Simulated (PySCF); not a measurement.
Geometry (Å), atoms numbered from 1 in this order:
```xyz
10

Co    0.015   -0.006    0.072
F     0.004   -0.003    1.919
C     0.032   -0.010   -1.704
O     0.044   -0.012   -2.840
C     1.835   -0.015    0.300
O     2.925   -0.022    0.611
C    -0.899    1.571    0.268
O    -1.455    2.519    0.547
C    -0.910   -1.576    0.274
O    -1.465   -2.524    0.557
```

Geometry: PBE0-D3(BJ)/def2-SVP; GIAO absolute shieldings from PySCF 2.14, gas phase, non-relativistic, averaged over equivalent atoms.

At PBE0/pcSseg-1 (pcSseg-2 on Co) (226 basis functions, 69 s wall time on 1 thread of an Arm Neoverse V1, shared host):
| atoms | σ (ppm) |
| --- | --- |
| Co1 | -6198.3 |
| F2 | 1056.9 |
| C3/C5/C7/C9 | -36.8 |
| O4/O6/O8/O10 | -105.4 |

Task: Estimate the result of repeating the calculation with B3LYP/pcSseg-1 (pcSseg-2 on Co).

Result: 
| atoms | σ at B3LYP/pcSseg-1 (pcSseg-2 on Co) | change |
| --- | --- | --- |
| Co1 | -5745.7 | +452.6 |
| F2 | 1004.2 | -52.7 |
| C3/C5/C7/C9 | -40.1 | -3.3 |
| O4/O6/O8/O10 | -104.3 | +1.1 |

The largest change is at Co1 (Co bonded to 4 C, F). Cost: 226 basis functions, 52 s wall time on 1 thread of an Arm Neoverse V1, shared host.

The averaged C atoms aren't alike in the static structure (σ from -59 to -29 ppm); the average presumes fast exchange among these sites.
